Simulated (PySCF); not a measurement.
C$_{5}$H$_{6}$N, charge +1, singlet, geometry from GFN2-xTB; PBE/6-31G, IEF-PCM(water) (PySCF).

The PySCF input:
```python
from pyscf import gto, scf, dft, solvent

mol = gto.Mole()
mol.atom = '''
    N    -0.00300257   -0.00278217    1.30927041
    C     0.00324592    0.00300766   -1.41538575
    C     0.00158461    1.17076713    0.66910507
    C    -0.00464209   -1.17360018    0.66410906
    C    -0.00155375   -1.19967832   -0.71622101
    C     0.00482705    1.20271135   -0.71110135
    H     0.00572175    0.00530176   -2.49497163
    H     0.00261701    2.07147618    1.26547810
    H    -0.00840101   -2.07683562    1.25663777
    H    -0.00287879   -2.14464987   -1.23615694
    H     0.00852759    2.14988403   -1.22700500
    H    -0.00533904   -0.00494713    2.32808872
'''
mol.basis = '6-31g'
mol.charge = 1
mol.verbose = 4
mol.build()

mf = dft.RKS(mol)
mf.xc = 'pbe'
mf = mf.PCM()
mf.with_solvent.method = 'IEF-PCM'
mf.with_solvent.eps = 78.3553
mf.kernel()
```

It wrote (shortened):

```
PySCF version 2.14.0

[INPUT] verbose = 4
[INPUT] num. atoms = 12
[INPUT] num. electrons = 42
[INPUT] charge = 1
[INPUT] spin (= nelec alpha-beta = 2S) = 0
[INPUT] symmetry False subgroup None
[INPUT] Mole.unit = angstrom
[INPUT] Symbol           X                Y                Z      unit          X                Y                Z       unit  Magmom
[INPUT]  1 N     -0.003002570000  -0.002782170000   1.309270410000 AA   -0.005674034970  -0.005257539332   2.474162497897 Bohr   0.0
[INPUT]  2 C      0.003245920000   0.003007660000  -1.415385750000 AA    0.006133899822   0.005683653676  -2.674691428112 Bohr   0.0
[INPUT]  3 C      0.001584610000   1.170767130000   0.669105070000 AA    0.002994478914   2.212429231343   1.264425330858 Bohr   0.0
[INPUT]  4 C     -0.004642090000  -1.173600180000   0.664109060000 AA   -0.008772278746  -2.217782919940   1.254984240242 Bohr   0.0
[INPUT]  5 C     -0.001553750000  -1.199678320000  -0.716221010000 AA   -0.002936161966  -2.267063462378  -1.353461553559 Bohr   0.0
[INPUT]  6 C      0.004827050000   1.202711350000  -0.711101350000 AA    0.009121802490   2.272795058406  -1.343786798308 Bohr   0.0
[INPUT]  7 H      0.005721750000   0.005301760000  -2.494971630000 AA    0.010812540453   0.010018874378  -4.714813069260 Bohr   0.0
[INPUT]  8 H      0.002617010000   2.071476180000   1.265478100000 AA    0.004945432165   3.914522653760   2.391407025635 Bohr   0.0
[INPUT]  9 H     -0.008401010000  -2.076835620000   1.256637770000 AA   -0.015875608070  -3.924650527541   2.374701223084 Bohr   0.0
[INPUT] 10 H     -0.002878790000  -2.144649870000  -1.236156940000 AA   -0.005440124670  -4.052800887384  -2.335998063580 Bohr   0.0
[INPUT] 11 H      0.008527590000   2.149884030000  -1.227005000000 AA    0.016114809603   4.062692016276  -2.318703403472 Bohr   0.0
[INPUT] 12 H     -0.005339040000  -0.004947130000   2.328088720000 AA   -0.010089323368  -0.009348720803   4.399450074489 Bohr   0.0

nuclear repulsion = 217.271531670098
number of shells = 42
number of NR pGTOs = 156
number of NR cGTOs = 66
basis = 6-31g
ecp = {}

******** <class 'pyscf.solvent._attach_solvent.PCMRKS'> ********
method = PCMRKS
initial guess = minao
damping factor = 0
level_shift factor = 0
DIIS = <class 'pyscf.scf.diis.CDIIS'>
diis_start_cycle = 1
diis_space = 8
diis_damp = 0
SCF conv_tol = 1e-09
SCF conv_tol_grad = None
SCF max_cycles = 50
direct_scf = True
direct_scf_tol = 1e-13
XC library pyscf.dft.libxc version 7.1.2
    S. Lehtola, C. Steigemann, M. J. T. Oliveira, and M. A. L. Marques,  SoftwareX 7, 1–5 (2018)
XC functionals = pbe
    J. P. Perdew, K. Burke, and M. Ernzerhof,  Phys. Rev. Lett. 77, 3865 (1996)
    J. P. Perdew, K. Burke, and M. Ernzerhof,  Phys. Rev. Lett. 78, 1396 (1997)
    J. P. Perdew, K. Burke, and M. Ernzerhof,  Phys. Rev. Lett. 77, 3865 (1996)
    J. P. Perdew, K. Burke, and M. Ernzerhof,  Phys. Rev. Lett. 78, 1396 (1997)
radial grids:
    Treutler-Ahlrichs [JCP 102, 346 (1995); DOI:10.1063/1.469408] (M4) radial grids

becke partition: Becke, JCP 88, 2547 (1988); DOI:10.1063/1.454033
pruning grids: <function nwchem_prune>
grids dens level: 3
symmetrized grids: False
atomic radii adjust function: <function treutler_atomic_radii_adjust>
small_rho_cutoff = 0
******** <class 'pyscf.solvent.pcm.PCM'> (In testing) ********

WARN: PCM is an experimental feature. It is still in testing.
Features and APIs may be changed in the future.

lebedev_order = 29 (302 grids per sphere)
eps = 78.3553
frozen = False
Set gradient conv threshold to 3.16228e-05
Initial guess from minao.
tot grids = 143344
PCM E_diel = -0.00025951478869506
Solvent Energy = -0.00025951478869506
init E= -249.410513461732
  HOMO = -0.296595032340044  LUMO = -0.117681799680724  gap/eV = 4.86848
PCM E_diel = -0.102001418348169
Solvent Energy = -0.102001418348169
cycle= 1 E= -248.343114641387  delta_E= 1.07  |g|= 0.323  |ddm|= 3.52
  HOMO = -0.266091436650856  LUMO = -0.105274769119553  gap/eV = 4.37604
PCM E_diel = -0.0922974968109825
Solvent Energy = -0.0922974968109825
cycle= 2 E= -248.257304258908  delta_E= 0.0858  |g|= 0.64  |ddm|= 1.05
  HOMO = -0.27566845532945  LUMO = -0.104351976769375  gap/eV = 4.66176
PCM E_diel = -0.0946133698339603
Solvent Energy = -0.0946133698339603
cycle= 3 E= -248.37210004897  delta_E= -0.115  |g|= 0.091  |ddm|= 0.697
  HOMO = -0.287212873634727  LUMO = -0.113441322535641  gap/eV = 4.72856
PCM E_diel = -0.0937985345490894
Solvent Energy = -0.0937985345490894
cycle= 4 E= -248.374068681355  delta_E= -0.00197  |g|= 0.0295  |ddm|= 0.107
  HOMO = -0.285461108321083  LUMO = -0.113136965443279  gap/eV = 4.68918
PCM E_diel = -0.0939861149469097
Solvent Energy = -0.0939861149469097
cycle= 5 E= -248.374272204586  delta_E= -0.000204  |g|= 0.0116  |ddm|= 0.0354
  HOMO = -0.284708928239672  LUMO = -0.11209213321138  gap/eV = 4.69714
PCM E_diel = -0.0939840353724363
Solvent Energy = -0.0939840353724363
cycle= 6 E= -248.374308307567  delta_E= -3.61e-05  |g|= 0.0015  |ddm|= 0.0115
  HOMO = -0.284788867656454  LUMO = -0.112094550109359  gap/eV = 4.69925
PCM E_diel = -0.0939648068000751
Solvent Energy = -0.0939648068000751
cycle= 7 E= -248.374308736655  delta_E= -4.29e-07  |g|= 0.000985  |ddm|= 0.00241
  HOMO = -0.284776193018808  LUMO = -0.112132075326153  gap/eV = 4.69789
PCM E_diel = -0.0939675647977473
Solvent Energy = -0.0939675647977473
cycle= 8 E= -248.374308976523  delta_E= -2.4e-07  |g|= 2.25e-05  |ddm|= 0.000865
  HOMO = -0.284778637494456  LUMO = -0.112133771047709  gap/eV = 4.69791
PCM E_diel = -0.0939680968043335
Solvent Energy = -0.0939680968043335
cycle= 9 E= -248.374308976692  delta_E= -1.69e-10  |g|= 1.23e-06  |ddm|= 3.7e-05
  HOMO = -0.284778824306604  LUMO = -0.112134075991538  gap/eV = 4.69790
PCM E_diel = -0.0939680479592849
Solvent Energy = -0.0939680479592849
Extra cycle  E= -248.37430897669  delta_E= 2.39e-12  |g|= 1.77e-06  |ddm|= 4.03e-06
converged SCF energy = -248.37430897669
```
